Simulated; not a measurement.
The same redistribution along the group Sc, Y.

Calculated with an electronic-structure code (gas phase, PBE0-D4/def2-TZVP geometries, no zero-point term in ΔE). CCSD(T)/CBS adds triple-zeta CCSD(T) − MP2 to the extrapolated MP2 energy (def2 sets, frozen cores). Functionals use def2-TZVPP. def2 core potentials past Kr. For Mo, Sc, Y outer-core shells are correlated without core-valence functions, which leaves a few kJ/mol of doubt a bond. Scalar relativity is left out up to krypton. One conformer a species, not always the lowest.

```
                                                                                                         reaction  CCSD/CBS(def2) (kcal/mol)  ωB97X-V (kcal/mol)  MP2/CBS(def2) (kcal/mol)  CCSD(T)/CBS(def2) (kcal/mol)
`C[O][Sc]([OH])[OH]` + `[O]=[Mo]([OH])([OH])([Cl])[Cl]` → `[OH][Sc]([OH])[OH]` + `C[O][Mo](=[O])([OH])([Cl])[Cl]`                       -4.7                -4.9                      -6.7                          -5.4
  `C[O][Y]([OH])[OH]` + `[O]=[Mo]([OH])([OH])([Cl])[Cl]` → `[OH][Y]([OH])[OH]` + `C[O][Mo](=[O])([OH])([Cl])[Cl]`                       -5.9                -5.5                      -7.9                          -6.6
```

Largest T1 diagnostic: 0.024, for `[O]=[Mo]([OH])([OH])([Cl])[Cl]`.

Wall times of runs on species here: PBE0-D4/def2-TZVP vibrational analysis (5 runs), 46 s to 2.5 min each. They ran on 2 to 4 threads of AMD EPYC 7R13 or Arm Neoverse V1 (where recorded), plus one NVIDIA H100 GPU for one of the runs. Some shared hosts and GPUs; development build.
